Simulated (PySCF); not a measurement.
Bh⁸³⁺ (bohrium, charge +83) across methods

[Ar] 3d6, high-spin 5D determinant. Calculation: PySCF 2.14, in an uncontracted even-tempered set (16 s from 32 bohr⁻², ratio 2.5; 13 p from 41 bohr⁻², ratio 2.5; 7 d from 41 bohr⁻², ratio 2.5; 4 f from 150 bohr⁻², ratio 2.7; 3 g from 230 bohr⁻², ratio 2.7); the spin-free X2C one-electron Hamiltonian (Gaussian nucleus).

```json
{"method": "B3LYP", "E (hartree)": "-33439.61", "mean ε 3p β (eV)": "-13198.2", "mean ε 3d α (eV)": "-11881.3", "mean ε 3d β (eV)": "-11838.4", "Σ⟨r²⟩ (bohr²)": "0.2264", "⟨S²⟩": "6.000"}
{"method": "r2SCAN", "E (hartree)": "-33439.37", "mean ε 3p β (eV)": "-13187.6", "mean ε 3d α (eV)": "-11868.5", "mean ε 3d β (eV)": "-11825.1", "Σ⟨r²⟩ (bohr²)": "0.2264", "⟨S²⟩": "6.000"}
{"method": "LDA", "E (hartree)": "-33416.30", "mean ε 3p β (eV)": "-13172.7", "mean ε 3d α (eV)": "-11855.3", "mean ε 3d β (eV)": "-11811.3", "Σ⟨r²⟩ (bohr²)": "0.2266", "⟨S²⟩": "6.000"}
{"method": "PBE", "E (hartree)": "-33441.17", "mean ε 3p β (eV)": "-13176.3", "mean ε 3d α (eV)": "-11857.1", "mean ε 3d β (eV)": "-11816.9", "Σ⟨r²⟩ (bohr²)": "0.2265", "⟨S²⟩": "6.000"}
{"method": "PW91", "E (hartree)": "-33442.97", "mean ε 3p β (eV)": "-13177.3", "mean ε 3d α (eV)": "-11857.9", "mean ε 3d β (eV)": "-11818.3", "Σ⟨r²⟩ (bohr²)": "0.2265", "⟨S²⟩": "6.000"}
{"method": "UHF", "E (hartree)": "-33432.74593", "mean ε 3p β (eV)": "-13282.8", "mean ε 3d α (eV)": "-11975.1", "mean ε 3d β (eV)": "-11920.1", "Σ⟨r²⟩ (bohr²)": "0.2264", "⟨S²⟩": "6.000"}
```

(1) Estimate the same row for PBE0.

Spin-orbit coupling is strong in this species (close to jj coupling), so the high-spin LS determinant is a model state, not a physical level.

Answers

(1) E (hartree) = -33439.38; mean ε 3p β (eV) = -13203.6; mean ε 3d α (eV) = -11887.1; mean ε 3d β (eV) = -11843.2; Σ⟨r²⟩ (bohr²) = 0.2264; ⟨S²⟩ = 6.000.
